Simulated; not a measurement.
Values are calculated unless marked as measured or tabulated.
The nuclear charge of neutral radon is varied continuously with 86 electrons held in [Rn]. Code: a radial shooting solver on a logarithmic mesh with Libxc functionals. Model: Dirac Kohn-Sham, PBE, spin-unpolarised, spherical densities, finite nucleus; Fermi nuclear charge, rms radius 5.6915 fm. By the Hellmann-Feynman theorem dE/dZ = E(electron-nucleus)/Z, the electronic potential at the nucleus (averaged over a nucleus of fixed radius).

Z,E (hartree),E(electron-nucleus)/Z (hartree),HOMO,e(HOMO) (eV),<r> HOMO (bohr)
85.8,-23472.3709,-696.736,6p3/2,-5.132,2.668
85.9,-23542.1123,-698.092,6p3/2,-5.951,2.631
86,-23611.9894,-699.450,6p3/2,-6.791,2.596
86.1,-23682.0023,-700.808,6p3/2,-7.650,2.563
86.2,-23752.1511,-702.168,6p3/2,-8.528,2.531
86.3,-23822.4360,-703.529,6p3/2,-9.425,2.501
86.4,-23892.8571,-704.892,6p3/2,-10.340,2.473
86.5,-23963.4145,-706.256,6p3/2,-11.272,2.445
86.6,-24034.1084,-707.622,6p3/2,-12.221,2.419
86.7,-24104.9389,-708.989,6p3/2,-13.186,2.393
86.8,-24175.9062,-710.358,6p3/2,-14.167,2.369
86.9,-24247.0105,-711.728,6p3/2,-15.164,2.346
87,-24318.2518,-713.099,6p3/2,-16.177,2.323

The central difference of E at Z = 86 is -699.450 hartree, to compare with the third column; the second derivative is -13.6 hartree.

Timing: 13 timed runs behind this took 0.17 to 0.19 s of wall time each (median 0.17 s), on one thread (processor not recorded).
